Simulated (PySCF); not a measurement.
A side-by-side comparison of computed properties.

First species: C5H14FNSi2.
Cartesian coordinates in Å at the GFN2-xTB level; atoms count from 1:
```xyz
23
C5H14FNSi2 angstrom
F      2.8616    1.8036   -0.1528
Si     2.5742    0.2665    0.2514
C      0.8361    0.1861    1.0568
N     -0.3194   -0.0286    0.2000
C     -0.4248    0.9370   -0.8793
Si    -0.7965    2.7002   -0.2548
C     -0.4013   -1.3770   -0.2696
C     -1.7655   -1.9433   -0.5214
C     -0.9680   -2.4069    0.6598
H      2.7397   -0.4622   -0.9976
H      3.6033   -0.0593    1.2267
H      0.8222   -0.6108    1.8051
H      0.6673    1.1239    1.5976
H      0.4798    0.9325   -1.5131
H     -1.2500    0.6111   -1.5179
H     -1.7933    2.6081    0.8135
H      0.4067    3.3728    0.2346
H     -1.3347    3.4565   -1.3895
H      0.4031   -1.6996   -0.9389
H     -1.9020   -2.6138   -1.3562
H     -2.6088   -1.2990   -0.3277
H     -1.2868   -2.0700    1.6336
H     -0.5475   -3.4009    0.6496
```

Second species: C5H14FNSi2.
InChI=1S/C5H14FNSi2/c1-9(6)7(4-8)5-2-3-5/h5,9H,2-4H2,1,8H3/t9-/m1/s1

Levels: PBE0/pcSseg-1 for dipole moment, HOMO energy, LUMO energy and HOMO–LUMO gap; GFN2-xTB for rotational constant A and rotational constant C. Geometries: GFN2-xTB. Each species is one conformer at its optimised geometry, gas phase, non-relativistic unless stated. Electronic properties by PySCF.

Dipoles, sizes and rotational constants follow the conformer. The torsions of the flexible species, by atom-mapped SMILES:
- `[F:1][SiH2:2][CH2:3][N:4]([CH2:5][SiH3:6])[CH:7]1[CH2:8][CH2:9]1`: F1–Si2–C3–N4 89°, Si2–C3–N4–C5 -55°, C3–N4–C5–Si6 -67°, C3–N4–C7–C8 149°
- `[CH3:1][Si@H:2]([F:3])[N:4]([CH2:5][SiH3:6])[CH:7]1[CH2:8][CH2:9]1`: C1–Si2–N4–C5 142°, Si2–N4–C5–Si6 90°, Si2–N4–C7–C8 -73°

Values for the first species:

| Quantity | Value |
| --- | --- |
| Dipole moment | 2.15 D |
| HOMO energy | -6.17 eV |
| LUMO energy | 0.29 eV |
| HOMO–LUMO gap | 6.46 eV |
| Rotational constant A | 1.279 GHz |
| Rotational constant C | 0.561 GHz |

Task: Estimate the same properties for the second species, and the change in each.

Result: 
```csv
property,first,second,second less first
dipole moment,2.15 D,2.25 D,+0.10 D
HOMO energy,-6.17 eV,-6.18 eV,-0.01 eV
LUMO energy,0.29 eV,0.63 eV,+0.34 eV
HOMO–LUMO gap,6.46 eV,6.81 eV,+0.35 eV
rotational constant A,1.279 GHz,1.361 GHz,+0.082 GHz
rotational constant C,0.561 GHz,0.635 GHz,+0.074 GHz
```

On the first: A dipole of 2.15 D is allowed in C1, and pure rotational transitions are dipole-allowed. The dipole matches unit charges of opposite sign 0.45 Å apart (1 e·Å = 4.8032 D).

On the second: In atomic units the dipole is 0.89 e·bohr (1 au = 2.5417 D). A dipole of 2.25 D is allowed in C1, and pure rotational transitions are dipole-allowed.

Cost: of two timed runs behind this (PBE0/pcSseg-1 NMR shielding; inputs of 23 atoms), the shorter took 97 s of wall time and the longer 98 s, on one thread of Arm Neoverse N1. The hosts were shared, so the times are rough.
